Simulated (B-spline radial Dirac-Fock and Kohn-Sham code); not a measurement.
Diagram lines of Cf²²⁺

System: the Cf²²⁺ ion, configuration [Xe] 4f14 5d8.

Level of theory: Dirac-Fock ΔSCF + Breit + QED; a radial finite-basis atomic code. A line energy is the difference of two single-hole energies; the list is a selection of electric-dipole transitions between resolved j subshells. Correlation energy is missing from these numbers.

```
 line  energy (eV)  wavelength (Å)
 K-N3     133654.6        0.092765
 K-N2     133318.9        0.092998
 K-M3     129812.3        0.095510
 K-M2     128583.0        0.096423
 K-L3     115029.9         0.10778
 K-L2     109827.9         0.11289
L1-O3      25816.3         0.48026
L1-N3      24738.5         0.50118
L1-N2      24402.8         0.50807
L2-N1      23300.2         0.53212
L1-M3      20896.1         0.59334
L1-M2      19666.9         0.63042
L3-O1      19527.0         0.63494
L2-M1      18341.3         0.67598
L3-N1      18098.2         0.68506
L3-M1      13139.3         0.94361
```

Values without a named source are computed, but for edge energies of neutral atoms, which are taken from tables.
